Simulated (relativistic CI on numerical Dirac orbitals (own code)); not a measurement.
**Slater and spin-orbit integrals, Lv XXIII**

Calculated at this level of theory: Dirac-Coulomb-Breit CI, KLI orbitals optimised for each configuration, model QED (radiative potential, 1s self-energy scaled to tabulated hydrogen-like ionisation energies up to Z = 110 and extrapolated), unscaled Slater integrals (own radial code, finite nucleus).

Slater integrals F^k, G^k are unscaled and averaged over j, outside the closed core [Xe] 4f14 5d10 6p6; ζ comes from projecting the Hamiltonian with its Breit term on Σ l·s of the shell.

- 5f8.6s2: F^2(5f,5f) = 172730, F^4(5f,5f) = 117160, F^6(5f,5f) = 88039, ζ(5f) = 22292 cm⁻¹; <r>(5f) = 0.5907, <r^2>(5f) = 0.3979 (bohr units).
- 5f10: F^2(5f,5f) = 171500, F^4(5f,5f) = 116270, F^6(5f,5f) = 87331, ζ(5f) = 21845 cm⁻¹; <r>(5f) = 0.5951, <r^2>(5f) = 0.4039 (bohr units).
- 5f9.6s: F^2(5f,5f) = 172120, F^4(5f,5f) = 116710, F^6(5f,5f) = 87685, ζ(5f) = 22068, G^3(5f,6s) = 66810 cm⁻¹; <r>(5f) = 0.5929, <r^2>(5f) = 0.4009, <r>(6s) = 0.7806, <r^2>(6s) = 0.6758 (bohr units).

Averages of the first 7 configurations, taken without configuration mixing, which lowers the lowest level and can move excited configurations by several eV; other configurations of the list can lie among them:

```
Configuration  Parity  States  Average energy above the lowest level (eV)
      5f8.6s2    even    3003                                        30.9
         5f10    even    1001                                       117.7
       5f9.6s     odd    4004                                        72.9
       5f9.7s     odd    4004                                       359.3
   5f7.6s2.7s     odd    6864                                       278.8
  5f6.6s2.7s2    even    3003                                       537.2
      5f8.7s2    even    3003                                       611.2
```

Run time: the run behind this needed 1.5 s on one thread (processor not recorded).
